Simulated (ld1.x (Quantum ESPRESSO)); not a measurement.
**Building the TM potential for Sm (LDA (PZ), fully relativistic).**

* Element: samarium
* Generator: ld1.x (Quantum ESPRESSO) 7.5
* Type: norm-conserving Troullier–Martins (Kleinman–Bylander form)
* Functional: LDA (PZ)
* Relativity: fully relativistic
* Frozen core: [Kr] 4d10 5s2
* Valence charge: 14
* Reference configuration: 4f5 5p6 5d0 6s0 6p0 (charge +3)
* Partial waves: 6s (bound, empty): rc 2.50 bohr; 5p (bound): rc 1.80 bohr; 5d (bound, empty): rc 2.70 bohr; 4f (bound): rc 1.10 bohr
* Local potential: all-electron potential smoothed inside 2.40 bohr (lloc = -1)
* Core correction: Bessel-smoothed model core inside 1.00 bohr

Open shells are filled in proportion to 2j + 1 (rel_dist='average').

All-electron outer shells of the reference configuration (LDA (PZ), scalar-relativistic, ld1.x):

| shell | level (eV) | outermost node (bohr) | outermost maximum (bohr) |
| --- | --- | --- | --- |
| 4d | -160.02 | 0.28 | 0.58 |
| 5s | -71.33 | 0.68 | 1.25 |
| 5p | -50.20 | 0.73 | 1.40 |
| 4f | -32.75 | – | 0.61 |
| 5d | -24.63 | 0.82 | 1.86 |
| 6s | -21.94 | 1.62 | 2.92 |
| 6p | -16.68 | 1.87 | 3.44 |

Q: Does the generator finish with these settings?

A: No. ld1.x (Quantum ESPRESSO) 7.5 stopped with "run_pseudo: Errors in PS-KS equation": the pseudo-atom solver did not find the valence states with the expected number of nodes, which is the usual sign of a ghost state.

Cost: the calculation behind this lasted 0.8 s of wall time on one thread (processor not recorded).
